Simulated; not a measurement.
Reactions of CH6BClSn, SMILES `[BH2][SnH2][CH2]Cl`.

Isolated molecules relaxed with PBE0-D4/def2-TZVP; ΔE leaves out vibrations. CBS: MP2 limit from def2 TZ/QZ plus the TZ coupled-cluster correction, frozen cores. This one scheme is used for every species, atoms too. Double bonds are as drawn, so ΔE can hold a change between cis and trans. Open shells (•) are unrestricted, without spin–orbit coupling. Spin–orbit coupling would lower the free atoms: a little for B, C, Cl; strongly for Sn. Elements past krypton have def2 core potentials. For Sn outer-core shells are correlated without core-valence functions, so the limit isn't a true one: a few kJ/mol of doubt a bond, and 10 to 20 or more in all where bonds break to atoms. Scalar relativity is left out up to krypton. Each species was taken in one conformer, which may not be the lowest. Close contacts that the SMILES don't draw, and that count in the energies: Cl···B 2.10 Å in `[BH2][SnH2][CH2]Cl`.

Q: Order these by ΔE at CCSD(T)/CBS, lowest first. (Best estimate.)
A. `[BH2][SnH2][CH2]Cl` + `C#C` → `[BH2][SnH2][C]#C` + `CCl`
B. `[BH2][SnH2][CH2]Cl` + H–F → `[F][SnH2][CH2]Cl` + BH₃
C. `[BH2][SnH2][CH2]Cl` + `OB(S)Cl` → `BSB(O)Cl` + `Cl[CH2][SnH3]`
D. `[BH2][SnH2][CH2]Cl` + NH₃ → `[BH2][SnH2][NH2]` + `CCl`
E. `[BH2][SnH2][CH2]Cl` + `C=C[SiH3]` → `B/C=C/[SiH3]` + `Cl[CH2][SnH3]`
F. `[BH2][SnH2][CH2]Cl` + `C[NH][ZnH]` → `B[N](C)[ZnH]` + `Cl[CH2][SnH3]`
G. `[BH2][SnH2][CH2]Cl` + `FC/C=C/[SiH3]` → `[BH2][SnH2][CH2]F` + `[SiH3]/C=C\CCl`
H. `[BH2][SnH2][CH2]Cl` → B• + C• + Cl• + 6 H• + Sn•

A: F (-38.1 kcal/mol), C (-17.0 kcal/mol), B (-12.0 kcal/mol), A (-7.2 kcal/mol), E (-3.9 kcal/mol), D (+0.1 kcal/mol), G (+8.7 kcal/mol), H (+708.6 kcal/mol).

Largest T1 diagnostic: 0.016, for `B[N](C)[ZnH]`.

Wall times of runs on species here (2 to 12 atoms): PBE0-D4/def2-TZVP relaxation (19 runs), 0.76 to 91 s each; PBE0-D4/def2-TZVP vibrational analysis (17 runs), 1.2 s to 3.3 min each. They ran on 2 to 4 threads of various AMD EPYC, Arm Neoverse and Intel Xeon processors (where recorded). Some hosts were shared, so the times are rough. The program was a development build.
